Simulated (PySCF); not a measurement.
The same groups moved round the core (benzothiophene methyl+silyl). Isolated molecules, 0 K electronic values unless said otherwise. Strings in code marks are SMILES.

The LUMO from two functionals at the same geometries (B3LYP-D3(BJ)/def2-SVP), both in PySCF: PBE-D3(BJ)/def2-TZVP and B3LYP-D3(BJ)/def2-TZVP. B3LYP has the VWN-RPA correlation part, as in Gaussian. 

```csv
species,PBE-D3(BJ)/def2-TZVP (eV)
`Cc1c([SiH3])ccc2ccsc12`,-1.95
`Cc1c([SiH3])sc2ccccc12`,-1.95
`c1c2c(c([SiH3])cc1C)ccs2`,-1.90
`Cc1cc2c([SiH3])cccc2s1`,-1.89
`c1c(sc2c1cc([SiH3])cc2)C`,-1.72
`Cc1cc2sccc2cc1[SiH3]`,-1.72
```

What does B3LYP-D3(BJ)/def2-TZVP give for each?


- `Cc1c([SiH3])ccc2ccsc12`: -1.31
- `Cc1c([SiH3])sc2ccccc12`: -1.31
- `c1c2c(c([SiH3])cc1C)ccs2`: -1.24
- `Cc1cc2c([SiH3])cccc2s1`: -1.24
- `c1c(sc2c1cc([SiH3])cc2)C`: -1.06
- `Cc1cc2sccc2cc1[SiH3]`: -1.05
Over these rows, drawn at random from the members with no instability flagged (it was tested for open shells, ions and some series alone), PBE minus B3LYP-D3(BJ): mean -0.65 eV, from -0.67 eV to -0.64 eV.
